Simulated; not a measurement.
Reactions of C$_{3}$H$_{8}$FN, SMILES `CC(C)(N)F`.

Isolated molecules relaxed with PBE0-D4/def2-TZVP; ΔE leaves out vibrations. CCSD(T)/CBS is the MP2 limit (def2-TZVPP, def2-QZVPP) plus CCSD(T) − MP2 in def2-TZVPP, frozen cores. This one scheme is used for every species. Triplets are unrestricted, without spin–orbit coupling. For Ge outer-core shells are correlated without core-valence functions, which leaves a few kJ/mol of doubt a bond. Scalar relativity is left out up to krypton. Each species was taken in one conformer, which may not be the lowest.

Task: Order these by ΔE at CCSD(T)/CBS, lowest first. (An estimate is asked.)
A. `CC(C)(N)F` + `C=N` → `C=NC(C)(N)F` + CH₄
B. `CC(C)(N)F` + `[OH][Ge]([OH])([SiH3])[Cl]` → `C[O][Ge]([OH])([SiH3])[Cl]` + `CC(N)F`
C. `CC(C)(N)F` → `[CH2]` (triplet) + `CC(N)F`
D. `CC(C)(N)F` + H₂S → `CC(C)(F)S` + NH₃
E. `CC(C)(N)F` + H₂ → `CC(N)F` + CH₄
F. `CC(C)(N)F` → `CCNCF`

Result: E (-64.9 kJ/mol), A (-15.7 kJ/mol), D (+6.1 kJ/mol), F (+48.5 kJ/mol), B (+58.7 kJ/mol), C (+438.2 kJ/mol).

Largest T1 diagnostic: 0.012, for `C[O][Ge]([OH])([SiH3])[Cl]`.

Wall times of runs on species here: MP2/def2-QZVPP single point (7 runs), 11 to 43 s each. They ran on 2 to 4 threads of various AMD EPYC and Arm Neoverse processors, plus one NVIDIA H100 GPU for one of the runs. Shared hosts and GPUs; development build.
